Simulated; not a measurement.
The aim was a calculation of CF₃O₃S (SMILES O=S(=O)([O-])C(F)(F)F), charge -1, singlet, geometry from GFN2-xTB (the triflate anion, in the gas phase) with HF/3-21G.

Input for the program:
Input:
```yaml
crystal:
  periodic: [false, false, false]
  atoms:
    - {symbol: O, position_ang: [1.43759940, -0.31893974, 1.17113549]}
    - {symbol: S, position_ang: [0.92357543, -0.03591358, -0.15049648]}
    - {symbol: O, position_ang: [1.20167442, 1.28840781, -0.66027026]}
    - {symbol: O, position_ang: [1.03510126, -1.11234754, -1.10960410]}
    - {symbol: C, position_ang: [-0.92892797, 0.03612172, 0.15136868]}
    - {symbol: F, position_ang: [-1.02907491, 0.32288105, 0.41594635]}
    - {symbol: F, position_ang: [-1.40924817, -1.11942013, 0.63811600]}
    - {symbol: F, position_ang: [-1.61673848, 0.29420318, -0.97256107]}
basis:
  gaussian:
    orbitals: 3-21G.json
hamiltonian:
  xc: hf
total_charge: -1
```
The basis file holds 3-21G in the JSON format of the Basis Set Exchange.

The log (banner, timings and long lists left out):

```
Functional definition: HF
781 factors; integrals over basis functions are off by at most 2.2e-4 eV
mean field evaluation 1: about -25583.8604 eV, gradient 6.9e1 eV
mean field evaluation 2: about -25586.0799 eV, gradient 7.0e1 eV
mean field evaluation 4: about -25595.1258 eV, gradient 5.2e0 eV
mean field evaluation 8: about -25595.2492 eV, gradient 5.2e-1 eV
a density is far from that of the atoms, so the factors are made again for it
886 factors; integrals over basis functions are off by at most 3.9e-5 eV
mean field evaluation 16: about -25592.4823 eV, gradient 5.1e0 eV
mean field -25595.25223263 eV, -940.6081704639 hartree, gradient 2.7e-5 eV, S^2 0.000000; 0 other end points of the search recorded, 0 dependent functions left out
reference -25595.25223263 eV, -940.6081704639 hartree; 37, 37 occupied and 39, 39 virtual orbitals, 886 factors
Total energy: -25595.25223263 eV, -940.6081704639 hartree
```

### Question
Why isn't this the intended calculation, and what should change?

### Answer
Two atoms were placed far too close. The run ends without an error, but with the wrong result: -940.60817 Eh against -953.03143 Eh for the correct input (12.42 Eh). Mend: move them back to a bonding distance.
```diff
-    - {symbol: F, position_ang: [-1.02907491, 0.32288105, 0.41594635]}
+    - {symbol: F, position_ang: [-1.26275110, 0.99198614, 1.03329425]}
```
